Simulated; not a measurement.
Calculated with an electronic-structure code (gas phase, PBE0-D4/def2-TZVP geometries, no zero-point term in ΔE). CCSD(T)/CBS is the MP2 limit (def2-TZVPP, def2-QZVPP) plus CCSD(T) − MP2 in def2-TZVPP, frozen cores. This one scheme is used for every species. Functionals use def2-TZVPP. For Se outer-core shells are correlated without core-valence functions, which leaves a few kJ/mol of doubt a bond. Scalar relativity is left out up to krypton. Each species was taken in one conformer, which may not be the lowest.

Consider the ligand exchange at the Se–C bond: `CSC#C[SeH]` + PH₃ → `P[SeH]` + `C#CSC`.

CCSD(T)/CBS gives -50.7 kJ/mol.

(1) Another level gave -43.9 kJ/mol. Which?
A. r2SCANh/def2-TZVPP
B. LDA (SPW92)/def2-TZVPP
C. ωB97M-V/def2-TZVPP
D. MP2/def2-TZVPP

Largest T1 diagnostic among the species: 0.013.

## Answers

(1) A. r2SCANh -43.9, ωB97M-V -48.8, MP2/def2-TZVPP -39.3, LDA (SPW92) -35.1 kJ/mol.

At CCSD(T), def2-SVP lies +17.0 kJ/mol from the extrapolated value and def2-TZVPP +9.5 kJ/mol. From PBE to PBE0 (25 % exact exchange), in def2-TZVPP and without D4, ΔE moves by −4.1 kJ/mol.

CCSD(T)/CBS has its own doubt, a few kJ/mol and more with outer-core shells, so smaller differences from it don't rank the levels.

Wall times of runs on species here (4 to 9 atoms): CCSD(T)/def2-SVP single point (4 runs), 0.2 to 7.5 s each; PBE0-D4/def2-TZVP vibrational analysis (4 runs), 8.5 s to 2.4 min each. They ran on 2 to 4 threads of Arm Neoverse V1 or Intel Xeon Platinum 8259CL (where recorded). Some hosts were shared, and the program was a development build.
